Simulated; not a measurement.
Program: an electronic-structure code.

input.yaml

```yaml
crystal:
  lattice:
    - [7.398, 0.0, 0.0]
    - [-3.699, 6.406856, 0.0]
    - [0.0, 0.0, 12.0]
  atoms:
    - { symbol: C, position: [-0.03851474, -0.01907403, 0.07729214] }
    - { symbol: C, position: [0.18406811, 0.09223501, 0.07721009] }
    - { symbol: C, position: [-0.03731262, 0.31330092, 0.07808955] }
    - { symbol: C, position: [0.18293886, 0.42341895, 0.07778366] }
    - { symbol: C, position: [-0.03945067, 0.64544871, 0.07728082] }
    - { symbol: C, position: [0.18502825, 0.75766153, 0.07725348] }
    - { symbol: C, position: [0.29621319, -0.01996774, 0.07723983] }
    - { symbol: C, position: [0.51596214, 0.08991466, 0.07737204] }
    - { symbol: C, position: [0.29408459, 0.31195986, 0.07735393] }
    - { symbol: C, position: [0.51838495, 0.42429861, 0.07727547] }
    - { symbol: C, position: [0.29501174, 0.64796815, 0.07738994] }
    - { symbol: C, position: [0.51741692, 0.75894988, 0.07733182] }
    - { symbol: C, position: [0.62712255, -0.02134628, 0.07742892] }
    - { symbol: C, position: [0.85142273, 0.09058868, 0.07761875] }
    - { symbol: C, position: [0.62808681, 0.31432309, 0.07736695] }
    - { symbol: C, position: [0.85046896, 0.425725, 0.07753997] }
    - { symbol: C, position: [0.62954682, 0.64669815, 0.07730343] }
    - { symbol: C, position: [0.84926598, 0.75656418, 0.07723398] }
    - { symbol: F, position: [1.03670604, 0.33794761, 0.34656894] }
    - { symbol: H, position: [1.03437497, 0.33905154, 0.26839899] }
basis:
  ecutwfc: 420.0
kpoints:
  mp_grid: { grid: [2, 2, 1] }
hamiltonian:
  xc: pbe
scf:
  occupations: { method: gaussian, width: 0.02 }
  lower_state_search: "off"
  max_iter: 74
neb:
  images: 4
  f_tol: 0.05
  max_iterations: 8
  order_check: false
  climbing: false
  final_atoms:
    - { symbol: H, position: [1.00456199, 0.32934014, 0.19888067] }
    - { symbol: F, position: [0.56821674, 0.1112234, 0.23291933] }
    - { symbol: C, position: [0.89572069, 0.77572701, 0.06546288] }
    - { symbol: C, position: [0.67380712, 0.66476616, 0.06488776] }
    - { symbol: C, position: [0.89199427, 0.44337372, 0.07775525] }
    - { symbol: C, position: [0.67717553, 0.33534355, 0.07727459] }
    - { symbol: C, position: [0.89199757, 0.10430458, 0.07728707] }
    - { symbol: C, position: [0.67725607, -0.00241873, 0.07674055] }
    - { symbol: C, position: [0.5628251, 0.77519099, 0.06828397] }
    - { symbol: C, position: [0.34265367, 0.66429544, 0.0744522] }
    - { symbol: C, position: [0.56283267, 0.44334936, 0.06857796] }
    - { symbol: C, position: [0.34263623, 0.33411916, 0.07452114] }
    - { symbol: C, position: [0.56352687, 0.10950041, 0.10732911] }
    - { symbol: C, position: [0.33578992, -0.004219, 0.08076083] }
    - { symbol: C, position: [0.2278741, 0.77669798, 0.07534394] }
    - { symbol: C, position: [0.00703814, 0.66555302, 0.0694766] }
    - { symbol: C, position: [0.23570388, 0.44575549, 0.07965529] }
    - { symbol: C, position: [0.00715941, 0.3313758, 0.10567893] }
    - { symbol: C, position: [0.22787478, 0.10693897, 0.07534686] }
    - { symbol: C, position: [0.00705894, -0.00281012, 0.06936501] }
```

Command:

```bash
$ dft run input.yaml --threads 1 --pin off --max-ram 3072MiB --backend cpu --events-out ev --progress --plain --runs-dir out
```

**Question.** What happens when this is run?

**Answer.** The input was rejected before any iteration.

```
Error: 4 input errors — fix all and re-run
  1. invalid value for `neb.final_atoms`: atom 0 is H but atom 0 of crystal.atoms is C — the final endpoint must list the same atoms in the same order
  2. invalid value for `neb.final_atoms`: atom 1 is F but atom 1 of crystal.atoms is C — the final endpoint must list the same atoms in the same order
  3. invalid value for `neb.final_atoms`: atom 18 is C but atom 18 of crystal.atoms is F — the final endpoint must list the same atoms in the same order
  4. invalid value for `neb.final_atoms`: atom 19 is C but atom 19 of crystal.atoms is H — the final endpoint must list the same atoms in the same order
```

Timing: the PBE path search behind this (20 atoms in its input) lasted 0.02 s of wall time on one thread of Intel Xeon 6975P-C (Granite Rapids). The host was shared, and the program was a development build.
